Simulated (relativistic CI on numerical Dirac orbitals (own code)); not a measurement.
## No LXII: q coefficients and field-shift factors

These numbers are calculated, not measured: Dirac-Coulomb-Breit CI, KLI orbitals optimised for each configuration, derivatives by finite differences, unscaled Slater integrals, QED left out (own radial code, finite nucleus).

Configurations in the expansion (outside the closed core [Ar] 3d10): 4s²4p⁶4d⁵, 4s²4p⁶4d⁴4f, 4s²4p⁴4d⁷, 4s4p⁶4d⁶, 4p⁶4d⁷, 4s²4p⁶4d⁴5s, 4s²4p⁶4d³5s², 4p⁶4d⁵5s². Levels of other configurations are missing.

With x = (α/α₀)² − 1 an excitation energy changes as ω = ω₀ + qx; K = 2q/ω₀ is the relative enhancement. Terms are leading LS components, so labels can repeat. The field-shift factor is F = δν/δ⟨r²⟩ for the transition from the lowest level.

Lowest level 4s²4p⁶4d⁵ ²D5/2.

| Level | ω₀ (cm⁻¹) | q (cm⁻¹) | K | F (GHz/fm²) |
| --- | --- | --- | --- | --- |
| 4s²4p⁶4d⁵ ⁶S5/2 | 717935 | 820200 | 2.28 | 116 |
| 4s²4p⁶4d⁵ ⁴G7/2 | 777181 | 815200 | 2.1 | 117 |
| 4s²4p⁶4d⁵ ⁴D3/2 | 783860 | 819500 | 2.09 | 114 |
| 4s²4p⁶4d⁵ ²H11/2 | 790663 | 809500 | 2.05 | 121 |
| 4s²4p⁶4d⁵ ²G9/2 | 817113 | 815700 | 2 | 118 |
| 4s²4p⁶4d⁵ ²D5/2 | 835337 | 820500 | 1.96 | 117 |
| 4s²4p⁶4d⁵ ²F7/2 | 856033 | 818100 | 1.91 | 116 |
| 4s²4p⁶4d⁵ ²S1/2 | 859254 | 832500 | 1.94 | 114 |
| 4s²4p⁶4d⁵ ²D3/2 | 949969 | 832600 | 1.75 | 122 |
| 4s²4p⁶4d⁵ ⁶S5/2 | 1484497 | 1.637e+06 | 2.21 | 229 |
| 4s²4p⁶4d⁵ ⁴D7/2 | 1534967 | 1.637e+06 | 2.13 | 230 |
| 4s²4p⁶4d⁵ ⁴G11/2 | 1543398 | 1.631e+06 | 2.11 | 235 |
| 4s²4p⁶4d⁵ ⁴G9/2 | 1550186 | 1.633e+06 | 2.11 | 231 |

At this charge energies of transitions that change n are usually good to better than 1 %, and those within a shell (Δn = 0) to a few per cent.
